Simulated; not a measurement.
Lr55+, configuration [Kr] 4d10 4f2.

All-electron calculation, scalar-relativistic Kohn-Sham, exchange-only LDA, spin-polarised, spherical densities, point nucleus; open shells are filled with parallel spins first (spin-orbit coupling, left out, can overturn this in heavy ions). Program: a radial shooting solver on a logarithmic mesh with Libxc functionals.

Energy parts (eV):
| part | energy |
|---|---|
| total | -961985.36 |
| kinetic | 1219228.11 |
| electron-nucleus | -2367979.80 |
| Hartree | 198707.71 |
| exchange | -11941.38 |

Orbitals (lengths in bohr, moments of r in powers of bohr; <r^-3> diverges for s and p1/2; r(max) is where P^2 peaks):
orbital  occ.  eigenvalue (eV)    r(max)  <r^-3>
1s down     1        -157046.7  0.006458       -
1s up       1        -157046.7  0.006458       -
2s up       1        -32982.57   0.04004       -
2s down     1        -32982.32   0.04004       -
2p up       3        -26625.49   0.03567   78220
2p down     3        -26625.23   0.03567   78230
3s up       1        -10645.83    0.1143       -
3s down     1        -10641.49    0.1143       -
3p up       3        -8917.739    0.1202   20200
3p down     3        -8912.936    0.1202   20220
3d up       5        -7712.633   0.09876    1988
3d down     5        -7708.783   0.09873    1991
4s up       1        -4651.954    0.2467       -
4s down     1        -4645.893    0.2467       -
4p up       3        -4045.020    0.2665    6574
4p down     3        -4039.555    0.2666    6562
4d up       5        -3571.486    0.2640   635.2
4d down     5        -3566.038    0.2641   633.8
4f up       2        -3160.987    0.2164   158.2
4f down     0        -3154.366    0.2165   158.1
5s up       0        -2570.207    0.4530       -
5s down     0        -2567.391    0.4533       -
5p up       0        -2307.452    0.4895    2767
5p down     0        -2304.973    0.4898    2761

The highest occupied level is 4f up at -3161.0 eV. Spin moment in Bohr magnetons: 2. The density falls to 0.001 e/bohr^3 at r = 0.80 bohr. Summed over all electrons, <r^2> = 1.985 bohr^2, which gives a Langevin (diamagnetic) susceptibility term of -1.57 x 10^-6 cm^3/mol.

Cost: the run behind this needed 0.25 s of wall time on one thread (processor not recorded).
